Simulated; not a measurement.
Reaction (formal exchange of groups at a B–Si bond): `SB[SiH2][SbH2]` + `F/C=C/Cl` → `F/C=C(\Cl)BS` + `[SiH3][SbH2]`

Program: an electronic-structure code. Geometries: PBE0-D4/def2-TZVP. ΔE: electronic, gas phase. CCSD(T)/CBS is the MP2 limit (def2-TZVPP, def2-QZVPP) plus CCSD(T) − MP2 in def2-TZVPP, frozen cores. Double bonds are as drawn, so ΔE can hold a change between cis and trans. Functionals use def2-TZVPP. B3LYP here is the variant with VWN-RPA as its local correlation; programs differ in this. Elements past krypton have def2 core potentials. For Sb outer-core shells are correlated without core-valence functions, which leaves a few kJ/mol of doubt a bond. One conformer a species, not always the lowest.

(1) Is it downhill or uphill in electronic energy at CCSD(T)/CBS, and by how much? (Best estimate.)

(2) What do these levels give: PBE-D4, PBE0-D4, B3LYP-D4, B2PLYP, r2SCAN, PBE0, B3LYP, MP2/def2-TZVPP, CCSD(T)/def2-TZVPP, MP2/def2-QZVPP, MP2/CBS(def2), CCSD/CBS(def2)? (Estimate.)

Largest T1 diagnostic among the species: 0.015.

## Answers

(1) The program gave: Downhill: ΔE = -43.3 kJ/mol.

(2) The program gave: PBE-D4 -40.5, PBE0-D4 -41.7, B3LYP-D4 -46.7, B2PLYP -48.2, r2SCAN -47.4, PBE0 -41.7, B3LYP -46.0, MP2/def2-TZVPP -51.6, CCSD(T)/def2-TZVPP -44.4, MP2/def2-QZVPP -51.2, MP2/CBS(def2) -50.6, CCSD/CBS(def2) -43.0 kJ/mol.

Wall times of runs on species here (6 to 10 atoms): PBE-D4/def2-TZVPP single point (4 runs), 1.4 to 2.8 s each; B3LYP-D4/def2-TZVPP single point (4 runs), 2.3 to 6 s each; PBE0-D4/def2-TZVP relaxation (4 runs), 13 to 52 s each; CCSD(T)/def2-TZVPP single point (4 runs), 25 s to 3.2 min each. They ran on 2 to 4 threads of Arm Neoverse V1 (where recorded). Some hosts were shared with other jobs. The program was a development build.
